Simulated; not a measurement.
The dubnium ion Db3+, configuration [Rn] 5f12 6d3.5 7p0.5 (fractional occupations, a model configuration).

Method: Dirac Kohn-Sham, LDA (Slater exchange, Perdew-Wang correlation), spin-unpolarised, spherical densities, point nucleus; open shells are shared between the two j in proportion to 2j + 1; computed with a radial shooting solver on a logarithmic mesh with Libxc functionals.

Energy parts (eV):
part                       energy
total                 -1082187.50
kinetic                1465357.87
electron-nucleus      -2920934.84
Hartree                 389637.38
exchange-correlation    -16247.91

Orbitals (lengths in bohr, moments of r in powers of bohr; r(90%) holds 90 % of the orbital's charge):
orbital,occ.,eigenvalue (eV),r(90%),<r>
1s1/2,2,-161741.2,0.0208,0.01101
2s1/2,2,-31904.01,0.0727,0.04532
2p1/2,2,-30865.23,0.0621,0.03590
2p3/2,4,-23280.10,0.0784,0.04811
3s1/2,2,-8412.074,0.177,0.1192
3p1/2,2,-7945.925,0.169,0.1111
3p3/2,4,-6138.545,0.199,0.1329
3d3/2,4,-5451.795,0.177,0.1137
3d5/2,6,-5120.139,0.185,0.1198
4s1/2,2,-2337.688,0.368,0.2565
4p1/2,2,-2121.273,0.367,0.2531
4p3/2,4,-1619.606,0.424,0.2939
4d3/2,4,-1292.769,0.423,0.2863
4d5/2,6,-1206.914,0.438,0.2976
4f5/2,6,-776.1731,0.425,0.2782
4f7/2,8,-751.6390,0.433,0.2835
5s1/2,2,-594.3920,0.724,0.5142
5p1/2,2,-502.6593,0.748,0.5270
5p3/2,4,-365.6732,0.866,0.6102
5d3/2,4,-234.9469,0.949,0.6561
5d5/2,6,-214.9055,0.988,0.6828
5f5/2,5.14286,-65.8453,1.31,0.8528
5f7/2,6.85714,-62.2474,1.34,0.8741
6s1/2,2,-122.0821,1.54,1.087
6p1/2,2,-92.0723,1.69,1.182
6p3/2,4,-66.7020,2.02,1.415
6d3/2,1.4,-33.5916,2.74,1.860
6d5/2,2.1,-31.5026,2.88,1.955
7p1/2,0.166667,-24.6153,4.07,2.872
7p3/2,0.333333,-20.6046,4.70,3.333

The highest occupied level is 7p3/2 at -20.605 eV. Summed over all electrons, <r^2> = 56.86 bohr^2, which gives a Langevin (diamagnetic) susceptibility term of -45 x 10^-6 cm^3/mol. The density falls to 0.001 e/bohr^3 at r = 3.98 bohr.

Cost: the calculation behind this took 0.26 s of wall time on one thread (processor not recorded).
